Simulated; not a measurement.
Ionisation ladder of thorium, from Th XXIII to Th XLIV. Each ion is in the ground configuration listed by NIST, and IE = E(next ion) - E(this ion). Method: scalar-relativistic Kohn-Sham, PBE, spin-unpolarised, spherical densities, point nucleus; computed with a radial shooting solver on a logarithmic mesh with Libxc functionals.

[
 {"species": "Th XXIII", "configuration": "[Xe] 4f14", "E (hartree)": "-26271.2705", "IE, Delta-SCF (eV)": "648.39", "<r> HOMO (bohr)": "0.724", "IE, NIST (eV)": "650", "kind": "theory", "error (eV)": "-1.6"},
 {"species": "Th XXIV", "configuration": "[Kr] 4d10 4f14 5s2 5p5", "E (hartree)": "-26247.4426", "IE, Delta-SCF (eV)": "679.81", "<r> HOMO (bohr)": "0.719", "IE, NIST (eV)": "680", "kind": "theory", "error (eV)": "-0.2"},
 {"species": "Th XXV", "configuration": "[Kr] 4d10 4f14 5s2 5p4", "E (hartree)": "-26222.4600", "IE, Delta-SCF (eV)": "711.50", "<r> HOMO (bohr)": "0.713", "IE, NIST (eV)": "720", "kind": "theory", "error (eV)": "-8.5"},
 {"species": "Th XXVI", "configuration": "[Kr] 4d10 4f14 5s2 5p3", "E (hartree)": "-26196.3127", "IE, Delta-SCF (eV)": "743.45", "<r> HOMO (bohr)": "0.708", "IE, NIST (eV)": "750", "kind": "theory", "error (eV)": "-6.6"},
 {"species": "Th XXVII", "configuration": "[Kr] 4d10 4f14 5s2 5p2", "E (hartree)": "-26168.9915", "IE, Delta-SCF (eV)": "775.64", "<r> HOMO (bohr)": "0.702", "IE, NIST (eV)": "830", "kind": "theory", "error (eV)": "-54.4"},
 {"species": "Th XXVIII", "configuration": "[Kr] 4d10 4f14 5s2 5p1", "E (hartree)": "-26140.4871", "IE, Delta-SCF (eV)": "808.10", "<r> HOMO (bohr)": "0.697", "IE, NIST (eV)": "870", "kind": "theory", "error (eV)": "-61.9"},
 {"species": "Th XXIX", "configuration": "[Kr] 4d10 4f14 5s2", "E (hartree)": "-26110.7899", "IE, Delta-SCF (eV)": "953.24", "<r> HOMO (bohr)": "0.640", "IE, NIST (eV)": "970", "kind": "theory", "error (eV)": "-16.8"},
 {"species": "Th XXX", "configuration": "[Kr] 4d10 4f14 5s1", "E (hartree)": "-26075.7591", "IE, Delta-SCF (eV)": "988.98", "<r> HOMO (bohr)": "0.636", "IE, NIST (eV)": "1010", "kind": "theory", "error (eV)": "-21.0"},
 {"species": "Th XXXI", "configuration": "[Kr] 4d10 4f14", "E (hartree)": "-26039.4147", "IE, Delta-SCF (eV)": "1158.2", "<r> HOMO (bohr)": "0.353", "IE, NIST (eV)": "1090", "kind": "theory", "error (eV)": "+68.2"},
 {"species": "Th XXXII", "configuration": "[Kr] 4d10 4f13", "E (hartree)": "-25996.8519", "IE, Delta-SCF (eV)": "1219.1", "<r> HOMO (bohr)": "0.349", "IE, NIST (eV)": "1160", "kind": "theory", "error (eV)": "+59.1"},
 {"species": "Th XXXIII", "configuration": "[Kr] 4d10 4f12", "E (hartree)": "-25952.0494", "IE, Delta-SCF (eV)": "1281.2", "<r> HOMO (bohr)": "0.345", "IE, NIST (eV)": "1240", "kind": "theory", "error (eV)": "+41.2"},
 {"species": "Th XXXIV", "configuration": "[Kr] 4d10 4f11", "E (hartree)": "-25904.9660", "IE, Delta-SCF (eV)": "1344.4", "<r> HOMO (bohr)": "0.341", "IE, NIST (eV)": "1310", "kind": "theory", "error (eV)": "+34.4"},
 {"species": "Th XXXV", "configuration": "[Kr] 4d10 4f10", "E (hartree)": "-25855.5611", "IE, Delta-SCF (eV)": "1408.6", "<r> HOMO (bohr)": "0.337", "IE, NIST (eV)": "1380", "kind": "theory", "error (eV)": "+28.6"},
 {"species": "Th XXXVI", "configuration": "[Kr] 4d10 4f9", "E (hartree)": "-25803.7946", "IE, Delta-SCF (eV)": "1474.0", "<r> HOMO (bohr)": "0.334", "IE, NIST (eV)": "1460", "kind": "theory", "error (eV)": "+14.0"},
 {"species": "Th XXXVII", "configuration": "[Kr] 4d10 4f8", "E (hartree)": "-25749.6265", "IE, Delta-SCF (eV)": "1540.4", "<r> HOMO (bohr)": "0.330", "IE, NIST (eV)": "1530", "kind": "theory", "error (eV)": "+10.4"},
 {"species": "Th XXXVIII", "configuration": "[Kr] 4d10 4f7", "E (hartree)": "-25693.0177", "IE, Delta-SCF (eV)": "1607.9", "<r> HOMO (bohr)": "0.327", "IE, NIST (eV)": "1600", "kind": "theory", "error (eV)": "+7.9"},
 {"species": "Th XXXIX", "configuration": "[Kr] 4d10 4f6", "E (hartree)": "-25633.9290", "IE, Delta-SCF (eV)": "1676.4", "<r> HOMO (bohr)": "0.323", "IE, NIST (eV)": "1680", "kind": "theory", "error (eV)": "-3.6"},
 {"species": "Th XL", "configuration": "[Kr] 4d10 4f5", "E (hartree)": "-25572.3220", "IE, Delta-SCF (eV)": "1746.0", "<r> HOMO (bohr)": "0.320", "IE, NIST (eV)": "1760", "kind": "theory", "error (eV)": "-14.0"},
 {"species": "Th XLI", "configuration": "[Kr] 4d10 4f4", "E (hartree)": "-25508.1584", "IE, Delta-SCF (eV)": "1816.6", "<r> HOMO (bohr)": "0.317", "IE, NIST (eV)": "1830", "kind": "theory", "error (eV)": "-13.4"},
 {"species": "Th XLII", "configuration": "[Kr] 4d10 4f3", "E (hartree)": "-25441.4004", "IE, Delta-SCF (eV)": "1888.2", "<r> HOMO (bohr)": "0.314", "IE, NIST (eV)": "1910", "kind": "theory", "error (eV)": "-21.8"},
 {"species": "Th XLIII", "configuration": "[Kr] 4d10 4f2", "E (hartree)": "-25372.0106", "IE, Delta-SCF (eV)": "1960.8", "<r> HOMO (bohr)": "0.311", "IE, NIST (eV)": "1980", "kind": "theory", "error (eV)": "-19.2"},
 {"species": "Th XLIV", "configuration": "[Kr] 4d10 4f1", "E (hartree)": "-25299.9518", "IE, Delta-SCF (eV)": "2034.4", "<r> HOMO (bohr)": "0.308", "IE, NIST (eV)": "2060", "kind": "theory", "error (eV)": "-25.6"}
]

Reference values: NIST Atomic Spectra Database (exp. = measured, semi-emp. = semi-empirical, theory = theoretical value adopted there). The ionisation energy per charge of the ion left behind rises most, in proportion, at Th XXIX ([Kr] 4d10 4f14 5s2), from 28.861 to 32.870 eV. Spin polarisation and multiplet splitting are left out, so open shells lie too high by an amount that depends on their filling. Spin-orbit splitting is averaged out at the scalar-relativistic level.

Beside tabulated values, note that spin-unpolarised runs miss the spin-polarisation part of the exchange energy of open shells, and scalar-relativistic runs lack spin-orbit coupling.

Time and hardware: 23 timed runs behind this needed 0.12 to 0.17 s of wall time each (median 0.13 s), on one thread (processor not recorded).
